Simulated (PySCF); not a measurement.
Isomers of C5H14OSi2.

All values: CAM-B3LYP/def2-SVPD (PySCF) at PBE0-D3(BJ)/def2-SVP geometries, gas phase, one conformer each. Core orbitals are frozen in the response; Δα² is half the sum of the squared differences of the principal polarisabilities.

Question: Rank by dipole moment, lowest first.
A. `[CH3:1][CH2:2][O:3][Si@H:4]([CH3:5])/[CH:6]=[CH:7]\[SiH3:8]` with C1–C2–O3–Si4 171°, C2–O3–Si4–C5 -165°, O3–Si4–C6–C7 33°
B. `[CH3:1][CH2:2][O:3][Si@@H:4]([CH3:5])/[CH:6]=[CH:7]/[SiH3:8]` with C1–C2–O3–Si4 169°, C2–O3–Si4–C5 67°, O3–Si4–C6–C7 -129°
C. `[CH2:1]=[CH:2][CH2:3][Si:4]([CH3:5])([CH3:6])[O:7][SiH3:8]` with C1–C2–C3–Si4 -105°, C2–C3–Si4–C5 -57°, C3–Si4–O7–Si8 -30°
D. `[CH3:1][CH2:2][CH2:3][Si:4]1([O:5][SiH3:6])[CH2:7][CH2:8]1` with C1–C2–C3–Si4 180°, C2–C3–Si4–O5 -179°, C3–Si4–O5–Si6 -175°

Answer: D (0.79 D), A (1.07 D), C (1.29 D), B (1.46 D).

Question: Rank by polarisability anisotropy Δα, lowest first.
A. `[CH3:1][CH2:2][CH2:3][Si:4]1([O:5][SiH3:6])[CH2:7][CH2:8]1` with C1–C2–C3–Si4 180°, C2–C3–Si4–O5 -179°, C3–Si4–O5–Si6 -175°
B. `[CH2:1]=[CH:2][CH2:3][Si:4]([CH3:5])([CH3:6])[O:7][SiH3:8]` with C1–C2–C3–Si4 -105°, C2–C3–Si4–C5 -57°, C3–Si4–O7–Si8 -30°
C. `[CH3:1][CH2:2][O:3][Si@@H:4]([CH3:5])/[CH:6]=[CH:7]/[SiH3:8]` with C1–C2–O3–Si4 169°, C2–O3–Si4–C5 67°, O3–Si4–C6–C7 -129°
D. `[CH3:1][CH2:2][O:3][Si@H:4]([CH3:5])/[CH:6]=[CH:7]\[SiH3:8]` with C1–C2–O3–Si4 171°, C2–O3–Si4–C5 -165°, O3–Si4–C6–C7 33°

Answer: D (3.35 Å³), B (3.62 Å³), A (4.03 Å³), C (7.41 Å³).

Question: Rank by HOMO energy, lowest first.
A. `[CH3:1][CH2:2][CH2:3][Si:4]1([O:5][SiH3:6])[CH2:7][CH2:8]1` with C1–C2–C3–Si4 180°, C2–C3–Si4–O5 -179°, C3–Si4–O5–Si6 -175°
B. `[CH3:1][CH:2]([CH3:3])[O:4][CH:5]1[SiH2:6][CH2:7][SiH2:8]1` with C1–C2–O4–C5 71°, C2–O4–C5–Si6 59°, O4–C5–Si6–C7 145°, C5–Si6–C7–Si8 -22°, Si6–C7–Si8–C5 22°, O4–C5–Si8–C7 -149°
C. `[CH3:1][CH2:2][O:3][Si@H:4]([CH3:5])/[CH:6]=[CH:7]\[SiH3:8]` with C1–C2–O3–Si4 171°, C2–O3–Si4–C5 -165°, O3–Si4–C6–C7 33°

Answer: C (-9.13 eV), B (-8.35 eV), A (-7.89 eV).

All values together:

| SMILES | μ (D) | HOMO (eV) | LUMO (eV) | α (Å³) | Δα (Å³) | ΔSCF removal energy (eV) |
| --- | --- | --- | --- | --- | --- | --- |
| CC(C)OC1[SiH2]C[SiH2]1 | 1.32 | -8.35 | 0.82 | 17.41 | 3.65 | 8.88 |
| C=CC[Si](C)(C)O[SiH3] | 1.29 | -8.30 | 0.96 | 16.97 | 3.62 | 8.96 |
| CCO[Si@@H](C)/C=C/[SiH3] | 1.46 | -9.18 | 0.24 | 18.03 | 7.41 | 9.77 |
| CCC[Si]1(O[SiH3])CC1 | 0.79 | -7.89 | 0.87 | 16.77 | 4.03 | 8.57 |
| CCO[Si@H](C)/C=C\[SiH3] | 1.07 | -9.13 | 0.05 | 17.40 | 3.35 | 9.71 |

Conformers: `[CH3:1][CH:2]([CH3:3])[O:4][CH:5]1[SiH2:6][CH2:7][SiH2:8]1` with C1–C2–O4–C5 71°, C2–O4–C5–Si6 59°, O4–C5–Si6–C7 145°, C5–Si6–C7–Si8 -22°, Si6–C7–Si8–C5 22°, O4–C5–Si8–C7 -149°; `[CH2:1]=[CH:2][CH2:3][Si:4]([CH3:5])([CH3:6])[O:7][SiH3:8]` with C1–C2–C3–Si4 -105°, C2–C3–Si4–C5 -57°, C3–Si4–O7–Si8 -30°; `[CH3:1][CH2:2][O:3][Si@@H:4]([CH3:5])/[CH:6]=[CH:7]/[SiH3:8]` with C1–C2–O3–Si4 169°, C2–O3–Si4–C5 67°, O3–Si4–C6–C7 -129°; `[CH3:1][CH2:2][CH2:3][Si:4]1([O:5][SiH3:6])[CH2:7][CH2:8]1` with C1–C2–C3–Si4 180°, C2–C3–Si4–O5 -179°, C3–Si4–O5–Si6 -175°; `[CH3:1][CH2:2][O:3][Si@H:4]([CH3:5])/[CH:6]=[CH:7]\[SiH3:8]` with C1–C2–O3–Si4 171°, C2–O3–Si4–C5 -165°, O3–Si4–C6–C7 33°.

Question: By how much does the ΔSCF value exceed −ε(HOMO) over the species that have both?

Answer: By 0.54 to 0.68 eV, 0.61 eV on average, over 5 species.

Timing: 5 timed runs behind this (TDDFT CAM-B3LYP/def2-SVPD; inputs of 22 atoms) took 5.9 to 19 min of wall time each (median 11 min), on one thread of Arm Neoverse N1. The hosts were shared with other jobs, which can slow a run.
